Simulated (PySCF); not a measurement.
The vertical singlet excitations below were computed for one of the candidates. The calculation used PySCF, TDDFT wB97X-D/def2-SVPD, vertical, gas phase, core orbitals frozen in the response. Geometries: GFN2-xTB, one conformer each.

```tsv
state	E (eV)	f	main configurations (H = HOMO, L = LUMO)
S1	4.96	0.0006	H→L (86%), H-2→L (10%)
S2	6.27	0.015	H-2→L (72%), H→L (11%)
S3	6.38	0.090	H-1→L (90%)
S4	6.72	0.065	H→L+1 (58%), H-3→L (18%), H→L+2 (11%)
S5	6.83	0.153	H-3→L (68%), H→L+1 (17%)
S6	7.01	0.012	H-1→L+1 (67%), H-1→L+2 (19%)
S7	7.34	0.035	H-2→L+1 (56%), H-3→L+1 (12%)
S8	7.49	0.0069	H→L+2 (60%), H-3→L+1 (11%)
```

Triplets computed (Tamm–Dancoff): 4.09, 4.60, 6.08 eV.

Question: Which structure fits? All have the formula C4H9ClOSi2.
A. `C=C1C[Si@](C)(Cl)O[SiH2]1`
B. `C=C1[SiH2]OC[Si@]1(C)Cl`
C. `C=C1C[SiH2]O[Si@]1(C)Cl`
D. `C=C[Si@H](Cl)C(=C)O[SiH3]`

Answer: B. Its S1, at 4.96 eV, is the lowest among the candidates; the nearest of the others has S1 at 6.23 eV. S1 is HOMO→LUMO (86%), HOMO-2→LUMO (10%). Löwdin shares by element: HOMO carbon 33% or more, oxygen 19%, silicon 12% or more (atoms not listed hold the other 36%); LUMO carbon 61% or more, silicon 16% (atoms not listed hold the other 23%). At the same level the other candidates give, for their lowest levels:
- `C=C1C[SiH2]O[Si@]1(C)Cl`: 6.35 eV (f 0.005); 6.61 eV (f 0.282); 7.23 eV (f 0.030); 7.41 eV (f 0.028); 7.54 eV (f 0.005); T1 4.16 eV; HOMO -9.51, LUMO 1.12 eV
- `C=C1C[Si@](C)(Cl)O[SiH2]1`: 6.46 eV (f 0.008); 6.62 eV (f 0.284); 6.95 eV (f 0.006); 7.03 eV (f 0.014); 7.46 eV (f 0.006); T1 4.12 eV; HOMO -9.52, LUMO 1.14 eV
- `C=C[Si@H](Cl)C(=C)O[SiH3]`: 6.23 eV (f 0.132); 6.62 eV (f 0.005); 6.63 eV (f 0.029); 6.82 eV (f 0.221); 7.00 eV (f 0.016); T1 4.23 eV; HOMO -9.12, LUMO 0.97 eV

Cost: 4 timed runs behind this (TDDFT wB97X-D/def2-SVPD; inputs of 17 atoms) took 73 to 85 s of wall time each, on one thread of Arm Neoverse V2 or Intel Xeon. The hosts were shared, so the times are rough.
